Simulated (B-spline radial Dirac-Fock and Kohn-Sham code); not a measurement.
The M4-N45N45 Auger spectrum of Fl

System: the Fl atom, [Rn] 5f14 6d10 7s2 7p2 (predicted ground configuration).

Input file task.json (cfg lists n, l and occupation; rrms is the nuclear radius in fm):

```json
{"items": [{
  "Z": 114,
  "q": 0,
  "cfg": [[1, 0, 2], [2, 0, 2], [2, 1, 6], [3, 0, 2], [3, 1, 6], [3, 2, 10], [4, 0, 2], [4, 1, 6], [4, 2, 10], [4, 3, 14], [5, 0, 2], [5, 1, 6], [5, 2, 10], [5, 3, 14], [6, 0, 2], [6, 1, 6], [6, 2, 10], [7, 0, 2], [7, 1, 2]],
  "A": 290,
  "rrms": 6.1036,
  "do": ["binding", "quiet", "double"]
}]}
```

Run with: `python xray_run.py task.json out`

Model: Dirac-Fock ΔSCF + Breit + QED. Program: a B-spline atomic structure program. The two-hole levels come from diagonalising the Coulomb interaction among the jj configurations; intensities are independent-particle Coulomb rates. Kinetic energies are from the vacuum level. Correlation energy is missing from these numbers. Open outer shells are spectators and are not coupled to the holes.

| kinetic energy (eV) | J | leading jj holes (weight) | leading LS term (weight) |
| --- | --- | --- | --- |
| 3347.2 | 0 | N4N4 (1.00) | ³P0 (0.56) |
| 3363.1 | 2 | N4N4 (1.00) | ³F2 (0.65) |
| 3489.4 | 4 | N4N5 (1.00) | ¹G4 (0.83) |
| 3490.3 | 1 | N4N5 (1.00) | ³P1 (1.00) |
| 3493.0 | 2 | N4N5 (1.00) | ³P2 (0.51) |
| 3499.5 | 3 | N4N5 (1.00) | ³F3 (1.00) |
| 3611.1 | 0 | N5N5 (1.00) | ¹S0 (0.56) |
| 3624.9 | 2 | N5N5 (1.00) | ¹D2 (0.48) |
| 3630.5 | 4 | N5N5 (1.00) | ³F4 (0.83) |

The intensity is shared as follows: 3489.4 eV 28.3 %, 3363.1 eV 26.1 %, 3499.5 eV 14.2 %, 3493.0 eV 13.3 %, 3490.3 eV 8.9 %, 3347.2 eV 8.6 %, 3624.9 eV 0.4 %, 3630.5 eV 0.2 %, 3611.1 eV 0.1 %.

The strongest line, by its leading LS label ¹G4, lies at 3489.4 eV. The mean weight of the leading component is 1.00 in jj and 0.71 in LS coupling, so jj labels describe these levels better.

Values without a named source are computed, but for edge energies of neutral atoms, which are taken from tables.
